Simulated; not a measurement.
Reactions of BClH4O2Si, SMILES `OB(Cl)O[SiH3]`.

Calculated with an electronic-structure code (gas phase, PBE0-D4/def2-TZVP geometries, no zero-point term in ΔE). CCSD(T)/CBS is the MP2 limit (def2-TZVPP, def2-QZVPP) plus CCSD(T) − MP2 in def2-TZVPP, frozen cores. This one scheme is used for every species, atoms too. Double bonds are as drawn, so ΔE can hold a change between cis and trans. Functionals use def2-TZVPP. B3LYP here is the variant with VWN-RPA as its local correlation; programs differ in this. No spin–orbit coupling; open shells (•) take unrestricted orbitals. Spin–orbit coupling would lower the free atoms: a little for B, Cl, O, Si. For Br outer-core shells are correlated without core-valence functions, so the limit isn't a true one: a few kJ/mol of doubt a bond, and 10 to 20 or more in all where bonds break to atoms. Scalar relativity is left out up to krypton. Each species was taken in one conformer, which may not be the lowest.

```
                                                     reaction  MP2/CBS(def2) (kJ/mol)  B3LYP-D4 (kJ/mol)  CCSD(T)/CBS(def2) (kJ/mol)
                `OB(Cl)O[SiH3]` + NH₃ → `NB(Cl)O[SiH3]` + H₂O                      19                 23                          22
               `OB(Cl)O[SiH3]` → B• + Cl• + 4 H• + 2 O• + Si•                    3573               3459                        3477
                    `OB(Cl)O[SiH3]` + H₂ → `OBCl` + `O[SiH3]`                     109                108                         105
                `OB(Cl)O[SiH3]` + CH₄ → `CB(Cl)O[SiH3]` + H₂O                     116                125                         117
                       `OB(Cl)O[SiH3]` → `OB(O)Cl` + `[SiH2]`                     346                321                         325
`OB(Cl)O[SiH3]` + `[F][AlH2]` → `O[B](O[SiH3])[AlH][F]` + HCl                     131                121                         122
     `OB(Cl)O[SiH3]` + `O[SiH3]` → `OB(O[SiH3])O[SiH3]` + HCl                     -28                -37                         -34
                `OB(Cl)O[SiH3]` + HBr → `OB(Br)O[SiH3]` + HCl                       2                  9                           4
  `OB(Cl)O[SiH3]` + `B/C=C/CC` → `CB(Cl)O[SiH3]` + `B/C=C/CO`                     170                162                         165
                `OB(Cl)O[SiH3]` + H₂S → `[SiH3]OB(S)Cl` + H₂O                      57                 68                          64
```

Largest T1 diagnostic: 0.014, for `[SiH2]`.

Wall times of runs on species here (2 to 14 atoms): PBE0-D4/def2-TZVPP single point (21 runs), 0.05 to 10 s each on 2 to 4 threads, plus one NVIDIA H100 GPU for one of the runs; CCSD(T)/def2-QZVPP single point (10 runs), 0.15 s to 4.8 min each on 2 to 4 threads; PBE0-D4/def2-TZVP relaxation (21 runs), 0.15 to 71 s each on 2 to 4 threads, plus one NVIDIA H100 GPU for 2 of the runs; PBE0-D4/def2-TZVP vibrational analysis (19 runs), 0.15 s to 4 min each on 2 to 4 threads, plus one NVIDIA H100 GPU for one of the runs. They ran on various AMD EPYC, Arm Neoverse and Intel Xeon processors (where recorded). Some hosts and some GPUs were shared, and the program was a development build.
